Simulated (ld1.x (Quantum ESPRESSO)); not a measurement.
# Building the TM potential for O (PBE, scalar-relativistic).

oxygen, norm-conserving Troullier–Martins (Kleinman–Bylander form), made with ld1.x (Quantum ESPRESSO) 7.5 (PBE, scalar-relativistic). Core [He], reference 2s2 2p4. Waves: 2s (bound): rc 0.85 bohr; 2p (bound): rc 1.85 bohr. Local part: all-electron potential smoothed inside 1.50 bohr (lloc = -2). Core correction: none.

**Question.** Estimate the cutoffs (Ry, on a coarse ladder) from which the occupation-weighted sum of valence levels, in a spherical-Bessel basis at the reference potential, stays within 10 and 1 mRy of its value at 400 Ry.

**Answer.** 80 Ry and 180 Ry.

**Question.** Does the potential have ghost states?

**Answer.** No extra level below or beside the all-electron valence levels (s, p, d, f tested).

**Question.** Which valence shell sets the plane-wave cutoff?

**Answer.** 2s: its level needs 160 Ry to come within 1 mRy, against 45 Ry for 2p.

**Question.** Tests: 2s2 2p3; 2s2 2p2; 2s2 2p1; 2s1 2p4; 2s1 2p5; 2s2 2p3.5; 2s2 2p4.3. Which has the largest error in its energy relative to the reference configuration, and how large is it?

**Answer.** 2s2 2p1, with +1732 meV (all-electron minus pseudo) on +103.89 eV.

Time and hardware: the calculation behind this took 0.63 s of wall time on one thread (processor not recorded).
